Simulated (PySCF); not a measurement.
**Two-dimensional NMR puzzle**

Compound of formula C$_{7}$H$_{10}$Cl$_{2}$Si. Correlations simulated from computed shifts and the bond graph:

HSQC (one-bond C–H):
| δH | δC |
| --- | --- |
| 6.29 | 89.5 |
| 2.52 | 18.8 |
| 2.33 | 6.4 |

HMBC (two and three bonds, from the bond graph):
| δH | δC |
| --- | --- |
| 6.29 | 166.2, 118.9, 18.8 |
| 4.38 | 166.2, 118.9, 87.6 |
| 2.52 | 166.2, 118.9, 89.5 |
| 2.33 | 110.7, 87.6 |

Carbons without hydrogens: δ 166.2, 118.9, 110.7, 87.6.

- geometry from GFN2-xTB
- shieldings: GIAO PBE0/pcSseg-1
- program: PySCF
- one averaged value for each set of equivalent atoms, non-relativistic Hamiltonian, isolated molecule, one computed conformer

Referencing at the same level of theory: ¹H (σref 31.72), ¹³C (σref 186.93) against TMS.

Exchangeable hydrogens are left out of these lists.

Assemble the structure.

Answers

SMILES ClC(/C(=C(/C#CC)[SiH3])C)Cl.

Atoms are numbered as in `[CH3:1][C:2]#[C:3]/[C:4]([SiH3:5])=[C:6](\[CH3:7])[CH:8]([Cl:9])[Cl:10]`; H(Xn) means a hydrogen on atom n.

- δC 166.2 is C6, a fully substituted alkene carbon.
- δC 118.9 is C4, a fully substituted alkene carbon.
- δC 110.7 is C2, an alkyne carbon.
- δC 89.5 is C8, an allylic sp3 CH bonded to 2 Cl (δH 6.29).
- δC 87.6 is C3, an alkyne carbon.
- δC 18.8 is C7, an allylic methyl carbon (δH 2.52).
- δC 6.4 is C1, a propargylic methyl carbon (δH 2.33).
- HMBC from δH 6.29 reaches the proton-free carbons C6, C4.
- HMBC from δH 4.38 reaches the proton-free carbons C6, C4, C3.
- HMBC from δH 2.52 reaches the proton-free carbons C6, C4.
- HMBC from δH 2.33 reaches the proton-free carbons C2, C3.

This is the structure that produced the data.

Carbons that carry Cl, above all several Cl atoms, come out too deshielded, partly because spin–orbit coupling is missing. Shifts are as computed. Against solution values, carbons near 30 ppm lie about +3 ppm off and those near 130 ppm about +5 ppm; carbons on Cl a further +6 ppm. Of 1309 compounds with measured shifts, 239 miss one by over three times the rms of a fit or turn the order of signals round; such compounds aren't used in these exercises.

Time and hardware: the PBE0/pcSseg-1 NMR shielding run behind this (20 atoms in its input) took 2.2 min of wall time on one thread of Arm Neoverse N1, with a peak memory of 1.1 GiB. The host was shared with other jobs.
